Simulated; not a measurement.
Isomers of CH7AlBNSi, relaxed with PBE0-D4/def2-TZVP; electronic energies, one conformer each and not always the lowest. Functionals use def2-TZVPP; CBS adds triple-zeta CCSD(T) − MP2 to the MP2 limit of def2-TZVPP and def2-QZVPP.

**Question.** Order them by energy at frozen-core CCSD(T)/CBS, lowest first. (Estimate.)
A. `B/C=[N]\[AlH][SiH3]`
B. `C[N]1B[SiH2][AlH]1`
C. `B[SiH2][CH]1[NH][AlH]1`

**Answer.** B (0.0 kJ/mol), A (149.9 kJ/mol), C (297.6 kJ/mol).

**Question.** How do B3LYP-D4, PBE0-D4, B2PLYP, ωB97M-V place them (kJ/mol, against `C[N]1B[SiH2][AlH]1`)? (An estimate is asked.)

**Answer.** Computed: 
| isomer | B3LYP-D4 | PBE0-D4 | B2PLYP | ωB97M-V |
| --- | --- | --- | --- | --- |
| `B[SiH2][CH]1[NH][AlH]1` | 297.3 | 310.8 | 298.1 | 296.8 |
| `B/C=[N]\[AlH][SiH3]` | 148.0 | 158.3 | 147.3 | 148.1 |

B3LYP here is the variant with VWN-RPA as its local correlation; programs differ in this.

Wall times of runs on species here (12 atoms): PBE0-D4/def2-TZVPP single point (3 runs), 3.5 to 4.4 s each; PBE0-D4/def2-TZVP vibrational analysis, 3 min. They ran on 4 threads of Arm Neoverse V1. The hosts were shared, so the times are rough. The program was a development build.
